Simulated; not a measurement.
Reactions of `N[B]([GeH3])CF`.

Computed with an electronic-structure code on PBE0-D4/def2-TZVP structures; ΔE is electronic, products minus reactants. CCSD(T)/CBS is the MP2 limit (def2-TZVPP, def2-QZVPP) plus CCSD(T) − MP2 in def2-TZVPP, frozen cores. This one scheme is used for every species. For Br, Ge outer-core shells are correlated without core-valence functions, which leaves a few kJ/mol of doubt a bond. Scalar relativity is left out up to krypton. One conformer a species, not always the lowest.

Task: Order these by ΔE at CCSD(T)/CBS, lowest first. (An estimate is asked.)
A. `N[B]([GeH3])CF` + `OB(O)[SiH3]` → `OB([SiH3])OCF` + `N[BH][GeH3]`
B. `N[B]([GeH3])CF` + `ClCCl` → `Cl[CH2][GeH3]` + `NB(Cl)CF`
C. `N[B]([GeH3])CF` + HBr → `[GeH3][Br]` + `NBCF`
D. `N[B]([GeH3])CF` + `OCN[SiH3]` → `NB(O)CF` + `[SiH3]N[CH2][GeH3]`
E. `N[B]([GeH3])CF` + `B[CH2][AlH][OH]` → `B[CH2][AlH][GeH3]` + `NB(O)CF`
F. `N[B]([GeH3])CF` + `C=COC=O` → `C=CB(N)CF` + `O=C[O][GeH3]`
G. `N[B]([GeH3])CF` + `B1CBO1` → `NBCF` + `[GeH3][CH]1BOB1`

Result: D (-1.62 eV), B (-1.43 eV), F (-1.27 eV), C (-0.96 eV), G (-0.28 eV), E (-0.05 eV), A (+0.43 eV).

Largest T1 diagnostic: 0.015, for `C=COC=O`.

Wall-clock times of runs on species here (2 to 13 atoms): PBE0-D4/def2-TZVPP single point (20 runs), 0.5 to 4.4 s each; PBE0-D4/def2-TZVP vibrational analysis (15 runs), 3.5 s to 2.9 min each. They ran on 2 to 4 threads of various AMD EPYC, Arm Neoverse and Intel Xeon processors (where recorded). Some hosts were shared with other jobs. The program was a development build.
